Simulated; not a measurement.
Task: Excited configurations of Es33+: one electron is placed in a higher orbital outside [Kr] 4d10 4f14 5s2 5p3. The ground configuration is [Kr] 4d10 4f14 5s2 5p4. Method: scalar-relativistic Kohn-Sham, PBE, spin-polarised, spherical densities, finite nucleus; open shells are filled with parallel spins first (spin-orbit coupling, left out, can overturn this in heavy ions); Fermi nuclear charge, rms radius 5.85 fm (estimated from 0.836 A^(1/3) + 0.57 fm); computed with a radial shooting solver on a logarithmic mesh with Libxc functionals. Excitation = E - E(ground); binding = E(ion) - E, where the ion is the core of charge +34; n* = 34/sqrt(2 binding) in atomic units. These energies are relativistic, and a one-electron ion of charge +34 with no core already has n* below n in this formula (scalar-relativistic equation, point nucleus: 5d 4.992, 5f 4.996, 6s 5.973, 6p 5.983, 6d 5.992, 6f 5.995, 7s 6.972, 7p 6.983, 7d 6.991, 7f 6.994). The quantum defect is therefore taken as that value minus n*, so that it holds no relativistic shift of the bare ion.

outer orbital  excitation (eV)  binding (eV)     n*  quantum defect  eigenvalue (eV)  <r> (bohr)
5d                      157.72        1001.2  3.964           1.029          -984.23      0.6320
5f                      323.41        835.51  4.339           0.657          -819.04      0.6680
6s                      369.87        789.05  4.465           1.508          -777.47      0.8938
6p                      449.55        709.36  4.709           1.275          -698.82      0.9667
6d                      530.97        627.94  5.005           0.987          -618.23       1.038
6f                      612.92        545.99  5.367           0.628          -536.97       1.108
7p                      677.46        481.46  5.716           1.267          -475.34       1.430
7d                      723.67        435.25  6.011           0.980          -429.39       1.527
7f                      770.80        388.11  6.366           0.629          -382.47       1.627

Estimate the row for 7s.

Result: excitation (eV) 633.60; binding (eV) 525.32; n* 5.472; quantum defect 1.500; eigenvalue (eV) -518.85; <r> (bohr) 1.336. The Delta-SCF ionisation energy is 1158.9 eV (NIST Atomic Spectra Database: 1140 eV, theoretical). Self-interaction in the functional shifts the binding energies and quantum defects, so they are the method's values and not measured ones. Open shells are spherical and high-spin; term and fine-structure splittings are not resolved. Spin-orbit splitting is averaged out at the scalar-relativistic level.

Run times: 12 timed runs behind this took 0.26 to 0.28 s of wall time each (median 0.27 s), on one thread (processor not recorded).
